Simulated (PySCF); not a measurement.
Compound: C4H6NPSi.
Z-matrix (Å and degrees, GFN2-xTB geometry), rows numbered from 1:
```
Si
C   1  1.8925
C   2  1.3955  1  119.84
N   3  1.3186  2  126.49  1   179.24
C   4  1.3097  3  122.11  2    -0.17
P   5  1.7469  4  128.15  3    -0.12
C   2  1.3853  1  120.23  3   178.88
H   1  1.4645  2  108.26  3   -91.93
H   1  1.4621  2  108.43  3    28.40
H   1  1.4635  2  108.17  3   148.78
H   3  1.0839  2  119.30  1    -1.02
H   5  1.0866  4  114.43  3   179.83
H   7  1.0850  2  118.22  1     1.13
```

Vertical excitations from PySCF (density fitting, frozen core in the response, grid level 2 and gas phase unless stated; continuum runs use non-equilibrium linear response for the excitations) on a GFN2-xTB geometry. Reference run:

| settings | S1, eV (f) | S2, eV (f) | S3, eV (f) | S4, eV (f) | S5, eV (f) | S6, eV (f) | T1, eV (Tamm–Dancoff) | mean α (au) |
| --- | --- | --- | --- | --- | --- | --- | --- | --- |
| PBE0/def2-SVPD, full TDDFT, 8 singlets | 3.64 (0.003) | 3.93 (0.001) | 4.83 (0.056) | 4.99 (0.008) | 5.23 (0.094) | 5.25 (0.006) | 3.21 | 103.7 |

What do these settings give: (1) BHandHLYP/def2-SVPD, full TDDFT, 12 singlets; (2) KT2/def2-SVPD, IEF-PCM acetone, level shift 0.2 Eh, start guess huckel, full TDDFT, 25 singlets; (3) mPW1PW91/def2-SVPD, grid level 4, full TDDFT, 1 singlet?

```json
{"settings": "BHandHLYP/def2-SVPD, full TDDFT, 12 singlets", "S1, eV (f)": "4.24 (0.006)", "S2, eV (f)": "4.45 (0.000)", "S3, eV (f)": "4.95 (0.080)", "S4, eV (f)": "5.21 (0.092)", "S5, eV (f)": "5.41 (0.009)", "S6, eV (f)": "5.83 (0.006)", "T1, eV (Tamm–Dancoff)": "3.11", "mean α (au)": "101.5"}
{"settings": "KT2/def2-SVPD, IEF-PCM acetone, level shift 0.2 Eh, start guess huckel, full TDDFT, 25 singlets", "S1, eV (f)": "3.33 (0.003)", "S2, eV (f)": "3.71 (0.001)", "S3, eV (f)": "4.61 (0.029)", "S4, eV (f)": "4.61 (0.033)", "S5, eV (f)": "4.82 (0.004)", "S6, eV (f)": "5.02 (0.099)", "T1, eV (Tamm–Dancoff)": "3.07", "mean α (au)": "154.4"}
{"settings": "mPW1PW91/def2-SVPD, grid level 4, full TDDFT, 1 singlet", "S1, eV (f)": "3.66 (0.003)", "S2, eV (f)": "–", "S3, eV (f)": "–", "S4, eV (f)": "–", "S5, eV (f)": "–", "S6, eV (f)": "–", "T1, eV (Tamm–Dancoff)": "3.19", "mean α (au)": "103.4"}
```

(1) S1 moves by +0.60 eV (BHandHLYP has 50 % exact exchange, PBE0 25 % exact exchange). (2) S1 moves by -0.31 eV; functional and environment change together, so the shift can't be laid on one. (3) S1 moves by +0.02 eV (mPW1PW91 has 25 % exact exchange, PBE0 25 % exact exchange). States are counted by energy in each run and needn't keep their character from row to row.

KT2 was designed for NMR shieldings or shifts; total energies of different functionals aren't comparable.

Give the leading configurations of S1 (H = HOMO, L = LUMO) and the HOMO–LUMO gap of each run.

| settings | S1 configurations (weight) | S1 (eV) | orbital gap (eV) | S1 − gap (eV) |
| --- | --- | --- | --- | --- |
| PBE0/def2-SVPD, full TDDFT, 8 singlets | H→L 0.99 | 3.64 | 5.17 | -1.53 |
| BHandHLYP/def2-SVPD, full TDDFT, 12 singlets | H−1→L 0.95 | 4.24 | 7.25 | -3.01 |
| KT2/def2-SVPD, IEF-PCM acetone, level shift 0.2 Eh, start guess huckel, full TDDFT, 25 singlets | H→L 0.99 | 3.33 | 3.25 | +0.08 |
| mPW1PW91/def2-SVPD, grid level 4, full TDDFT, 1 singlet | H→L 0.99 | 3.66 | 5.19 | -1.53 |

Geometry: GFN2-xTB; no vibrations or thermal averaging.

Wall time of the runs with 13 atoms in the input: TDDFT BHandHLYP/def2-SVPD, 43 s; TDDFT mPW1PW91/def2-SVPD, 57 s; TDDFT KT2/def2-SVPD, 59 s; TDDFT PBE0/def2-SVPD, 82 s. They ran on one thread of Intel Xeon Platinum 8175M (where recorded). This isn't a like-for-like benchmark. Some hosts were shared with other jobs, which can slow a run.
